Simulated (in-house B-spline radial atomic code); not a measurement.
Radial electron density of Ra, [Rn] 7s2. Computed with a B-spline radial code for spherical atoms: Dirac-Kohn-Sham OLYP, spherical fractional occupations, Fermi nucleus of rms radius 5.7211 fm.

Columns: r (bohr), 4πr²n(r) (electrons per bohr), bar.

```
0.000366    4.228 #
0.000465    6.059 ##
 0.00059    8.598 ##
 0.00075    12.14 ###
0.000952    16.94 ####
 0.00121    23.44 ######
 0.00153     31.8 ########
 0.00195    42.87 ###########
 0.00247    56.24 ###############
 0.00314    72.24 ###################
 0.00398    89.67 #######################
 0.00506    107.3 ############################
 0.00642    122.2 ################################
 0.00815    131.5 ##################################
  0.0104      133 ###################################
  0.0131    127.3 #################################
  0.0167    119.3 ###############################
  0.0212    118.5 ###############################
  0.0269    131.4 ##################################
  0.0341    153.7 ########################################
  0.0433    168.2 ############################################
   0.055    159.7 ##########################################
  0.0699    139.3 ####################################
  0.0887    138.4 ####################################
   0.113    158.3 #########################################
   0.143    153.9 ########################################
   0.181    115.3 ##############################
    0.23    96.79 #########################
   0.293      112 #############################
   0.371    101.8 ###########################
   0.471    62.06 ################
   0.599    38.48 ##########
    0.76    32.25 ########
   0.965    22.88 ######
    1.22    13.27 ###
    1.55    8.422 ##
    1.97    5.552 #
    2.51    2.855 #
    3.18     1.28 
    4.04   0.7234 
    5.13   0.4582 
    6.51   0.2104 
    8.27  0.06565 
    10.5  0.01304 
    13.3 0.001334 
    16.9 5.447e-05
```

On this grid the curve has 4 maxima, near 0.0104, 0.0433, 0.113, 0.293 bohr.

The 6p3/2 radial function P(r) = rR(r), positive near the nucleus, with its small component Q(r) (sign convention: Q ≈ (P' + κP/r)/2c):

| r (bohr) | P | Q |
| --- | --- | --- |
| 0.000952 | 0.0008326 | -0.0001377 |
| 0.00153 | 0.001993 | -0.0003305 |
| 0.00247 | 0.004731 | -0.0007876 |
| 0.00398 | 0.0109 | -0.001826 |
| 0.00642 | 0.02412 | -0.004082 |
| 0.0104 | 0.04997 | -0.008632 |
| 0.0167 | 0.09052 | -0.01629 |
| 0.0269 | 0.132 | -0.02613 |
| 0.0433 | 0.1178 | -0.03113 |
| 0.0699 | -0.02481 | -0.0188 |
| 0.113 | -0.1878 | 0.0088 |
| 0.181 | -0.01922 | 0.01616 |
| 0.293 | 0.2707 | -0.006494 |
| 0.471 | -0.1137 | -0.00823 |
| 0.76 | -0.3749 | 0.006759 |
| 1.22 | 0.3605 | 0.003247 |
| 1.97 | 0.7977 | -0.003298 |
| 3.18 | 0.4008 | -0.002094 |
| 5.13 | 0.06982 | -0.0003437 |
| 8.27 | 0.003014 | -1.372e-05 |

Cost: the calculation behind this needed 4.2 s (wall time) on one thread (processor not recorded).
